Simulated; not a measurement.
Problem. These are the eigenvalues of the occupied orbitals of an atom or ion with whole-number occupations (hartree). All-electron calculation, scalar-relativistic Kohn-Sham, PBE, spin-unpolarised, spherical densities, finite nucleus; Fermi nuclear charge, rms radius of each element as measured or else 0.836 A^(1/3) + 0.57 fm. Program: a radial shooting solver on a logarithmic mesh with Libxc functionals.

orbital  eigenvalue
1s        -6089.385
2s        -1207.021
2p        -940.8698
3s        -318.1847
3p        -246.5140
3d        -197.7038
4s        -87.76827
4p        -64.51214
4d        -45.91017
4f        -27.84957
5s        -21.26974
5p        -13.67265
5d         -7.10312
6s         -3.32739
6p         -1.48203
5f         -1.09254
7s         -0.25155
6d         -0.13535

Which element is it, and in what charge state? The configuration may be excited.

Solution. Z = 106, seaborgium, charge 0: Sg in [Rn] 5f14 6d4 7s2. The list shows which subshells hold electrons but not how many an open one holds; the 1s level, -6089.4 hartree, gives Z - s = 110.4 by -(Z - s)^2/2, which with screening and relativity narrows Z to a few neighbours, and the depths of the outer levels then fix element, charge and occupations together.

The run behind this took 0.21 s (wall time) on one thread (processor not recorded).
